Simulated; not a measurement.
Question: Excited configurations of neutral polonium: one electron is placed in a higher orbital outside [Hg] 6p3. The ground configuration is [Hg] 6p4. Calculated with a radial shooting solver on a logarithmic mesh with Libxc functionals: scalar-relativistic Kohn-Sham, r2SCAN, spin-unpolarised, spherical densities, finite nucleus; meta-GGA in the generalised Kohn-Sham scheme; Fermi nuclear charge, rms radius 5.5628 fm. Excitation = E - E(ground); binding = E(ion) - E, where the ion is the core of charge +1; n* = 1/sqrt(2 binding) in atomic units, and the quantum defect is n - n*.

outer orbital  excitation (eV)  binding (eV)     n*  quantum defect  eigenvalue (eV)  <r> (bohr)
6d                       7.712         1.686  2.840           3.160           -0.611       8.717
6f                       8.822         0.576  4.859           1.141           -0.322       31.24
7p                       7.329         2.069  2.564           4.436           -1.139       9.117
7d                       8.353         1.045  3.608           3.392           -0.542       17.29
7f                       8.986         0.412  5.745           1.255           -0.250       47.02

Estimate the row for 7s.

Answer: excitation (eV) 6.098; binding (eV) 3.300; n* 2.030; quantum defect 4.970; eigenvalue (eV) -1.941; <r> (bohr) 6.406. The Delta-SCF ionisation energy is 9.398 eV (NIST Atomic Spectra Database: 8.418 eV, measured). Self-interaction in the functional shifts the binding energies and quantum defects, so they are the method's values and not measured ones. Spin polarisation and multiplet splitting are left out, so open shells lie too high by an amount that depends on their filling. Spin-orbit splitting is averaged out at the scalar-relativistic level.

Beside tabulated values, note that spin-unpolarised runs miss the spin-polarisation part of the exchange energy of open shells, and scalar-relativistic runs lack spin-orbit coupling.

Cost: 8 timed runs behind this took 0.13 to 1.2 s of wall time each (median 0.14 s), on one thread (processor not recorded).
